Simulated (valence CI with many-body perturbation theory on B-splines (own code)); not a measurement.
Bk15+: calculated level list

Method: relativistic CI+MBPT: four valence electrons over a frozen Dirac-Fock core [Xe] 4f14 5d10, radial functions for each j: 7 s, 7 p, 7 d, 7 f, 4 g, 2 h, with the one-electron correlation potential Σ1 (screened to all orders), the two-electron term Σ2, the three-electron term Σ3, Breit, model QED; selected single and double excitations, second order for the rest, scaled by the run's own slope (own B-spline code, finite nucleus).

No measured levels were compared; by estimate terms of the open shell hold to a few per cent of their energy, and close levels can change places; configurations with another count of f electrons can be misplaced by thousands of cm⁻¹. Among the levels kept, up to 290 cm⁻¹ of a level comes from second order outside the variational space, and about a tenth of that is noise between levels of different J, which matters for small intervals.

Levels 91 to 135 of 214, with energies above the lowest level, (6s^2 6p1/2^2) J=0. "Leading %" is the weight of the configuration and term that name the level; weights of strongly mixed levels are sums over their largest components and can fall short. In the jj column 3d3/2^4 stands for four electrons in 3d with j = 3/2.

```tsv
No.	Configuration	Term	J	E (eV)	Leading %	Leading jj	g
91	5f³6s	⁵F°	4	41.189	50	5f5/2^2 5f7/2 6s (59 %)	1.195
92	5f³6s	⁵S°	2	41.439	33	5f5/2^2 5f7/2 6s (39 %)	1.612
93	5f²6s6p	³P°	1	41.482	15	5f7/2^2 6s 6p1/2 (58 %)	1.308
94	5f³6s	⁵G°	4	41.699	50	5f5/2^2 5f7/2 6s (59 %)	1.021
95	5f³6s	³P°	0	41.704	47	5f5/2^2 5f7/2 6s (62 %)	
96	5f³6s	³I°	6	41.833	37	5f5/2^2 5f7/2 6s (72 %)	1.023
97	5f³6s	⁵F°	5	41.985	40	5f5/2 5f7/2^2 6s (63 %)	1.266
98	5f³6s	⁵D°	1	42.139	40	5f5/2^2 5f7/2 6s (60 %)	1.314
99	5f³6s	³G°	3	42.212	74	5f5/2^2 5f7/2 6s (72 %)	0.838
100	5f³6s	⁵S°	2	42.256	27	5f5/2^2 5f7/2 6s (34 %)	1.432
101	5f³6s	⁵G°	6	42.493	41	5f5/2 5f7/2^2 6s (55 %)	1.158
102	5f³6s	³K°	7	42.576	50	5f5/2^2 5f7/2 6s (73 %)	0.997
103	5f³6s	⁵G°	5	42.888	43	5f5/2 5f7/2^2 6s (82 %)	1.169
104	5f³6s	⁵D°	3	42.893	49	5f5/2^2 5f7/2 6s (46 %)	1.336
105	5f³6s	³F°	2	42.967	49	5f5/2^2 5f7/2 6s (89 %)	1.021
106	5f³6s	⁵D°	0	43.047	62	5f5/2^2 5f7/2 6s (35 %)	
107	5f³6s	³D°	1	43.084	28	5f5/2^2 5f7/2 6s (36 %)	0.907
108	5f³6s	³I°	6	43.134	39	5f5/2 5f7/2^2 6s (68 %)	0.995
109	5f³6s	³G°	4	43.199	55	5f5/2 5f7/2^2 6s (70 %)	1.084
110	5f³6s	³K°	8	43.305	39	5f5/2^2 5f7/2 6s (61 %)	1.094
111	5f³6s	¹K°	7	43.336	43	5f5/2^2 5f7/2 6s (68 %)	1.026
112	5f³6s	³G°	3	43.529	36	5f5/2^2 5f7/2 6s (59 %)	1.061
113	5f³6s	³D°	2	43.725	31	5f5/2 5f7/2^2 6s (44 %)	1.211
114	5f³6s	³I°	5	43.736	31	5f5/2^2 5f7/2 6s (52 %)	1.004
115	5f³6s	⁵D°	1	43.763	36	5f5/2 5f7/2^2 6s (42 %)	1.261
116	5f³6s	³H°	6	43.817	66	5f5/2 5f7/2^2 6s (64 %)	1.159
117	5f³6s	³F°	4	43.963	30	5f5/2^2 5f7/2 6s (62 %)	1.058
118	5f³6s	³G°	3	44.136	45	5f5/2 5f7/2^2 6s (47 %)	1.032
119	5f³6s	³I°	7	44.239	50	5f5/2 5f7/2^2 6s (79 %)	1.014
120	5f³6s	⁵D°	4	44.284	82	5f5/2 5f7/2^2 6s (66 %)	1.432
121	5f³6s	³I°	5	44.370	33	5f5/2 5f7/2^2 6s (52 %)	0.974
122	5f³6s	³I°	6	44.426	60	5f5/2 5f7/2^2 6s (55 %)	1.092
123	5f³6s	³D°	1	44.595	32	5f5/2^2 5f7/2 6s (45 %)	1.191
124	5f³6s	³H°	4	44.652	43	5f5/2 5f7/2^2 6s (52 %)	0.967
125	5f³6s	³F°	3	44.783	57	5f5/2 5f7/2^2 6s (87 %)	1.156
126	5f³6s	³H°	5	44.825	31	5f5/2 5f7/2^2 6s (40 %)	1.079
127	5f³6s	³F°	2	44.966	32	5f5/2^2 5f7/2 6s (40 %)	0.965
128	5f³6s	³D°	2	45.048	43	5f5/2 5f7/2^2 6s (50 %)	1.267
129	5f³6s	³D°	1	45.201	40	5f5/2 5f7/2^2 6s (61 %)	1.233
130	5f³6s	³I°	7	45.201	89	5f5/2 5f7/2^2 6s (89 %)	1.133
131	5f³6s	³L°	9	45.283	100	5f5/2 5f7/2^2 6s (100 %)	1.110
132	5f³6s	³L°	8	45.302	60	5f5/2 5f7/2^2 6s (59 %)	1.062
133	5f³6s	³P°	0	45.368	49	5f5/2 5f7/2^2 6s (60 %)	
134	5f³6s	³D°	2	45.396	41	5f5/2 5f7/2^2 6s (82 %)	1.117
135	5f³6s	³G°	4	45.405	43	5f5/2 5f7/2^2 6s (84 %)	1.030
```

Where two levels of one J and parity lie close, their mixing, g and order are uncertain.

Run time: the calculation behind this took 5.9 min (wall time) on one thread of Intel Xeon at 2.3 GHz. The host was shared, so the time is rough.
